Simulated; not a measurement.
Values are calculated unless marked as measured or tabulated.
Q: Es15+, 84 electrons, occupied as [Hg] 6p4 (not the ground configuration). Code: a radial shooting solver on a logarithmic mesh with Libxc functionals. Model: Dirac Kohn-Sham, BLYP, spin-unpolarised, spherical densities, point nucleus; open shells fill j = l - 1/2 first. Some entries of the table are withheld. Estimate them.

orbital,occ.,eigenvalue (Ry),<r^2> (bohr^2)
1s1/2,2,-10237.98,0.0002104
2s1/2,2,-1986.062,0.003063
2p1/2,2,(1),0.002076
2p3/2,4,(2),0.003234
3s1/2,2,-530.2243,0.01990
3p1/2,2,-500.0245,0.01775
3p3/2,4,-404.0624,0.02379
3d3/2,4,-358.1083,(3)
3d5/2,6,-339.5712,(4)
4s1/2,2,-157.5605,0.09073
4p1/2,2,-143.7177,0.08971
4p3/2,4,-117.6930,0.1155
4d3/2,4,-96.26488,0.1125
4d5/2,6,-91.62052,0.1203
4f5/2,6,-63.44577,(5)
4f7/2,8,-62.15730,(6)
5s1/2,2,(7),0.3631
5p1/2,2,(8),0.3849
5p3/2,4,(9),0.4849
5d3/2,4,-31.91054,0.5585
5d5/2,6,-30.78790,0.5924
6s1/2,2,-23.05553,1.298
6p1/2,2,-20.81876,1.435
6p3/2,2,-18.71991,1.742

A: 
(1) 2p1/2 eigenvalue (Ry): -1919.114
(2) 2p3/2 eigenvalue (Ry): -1510.624
(3) 3d3/2 <r^2> (bohr^2): 0.01768
(4) 3d5/2 <r^2> (bohr^2): 0.01926
(5) 4f5/2 <r^2> (bohr^2): 0.1088
(6) 4f7/2 <r^2> (bohr^2): 0.1124
(7) 5s1/2 eigenvalue (Ry): -53.14108
(8) 5p1/2 eigenvalue (Ry): -47.40743
(9) 5p3/2 eigenvalue (Ry): -40.38676

Time and hardware: the run behind this needed 0.25 s of wall time on one thread (processor not recorded).
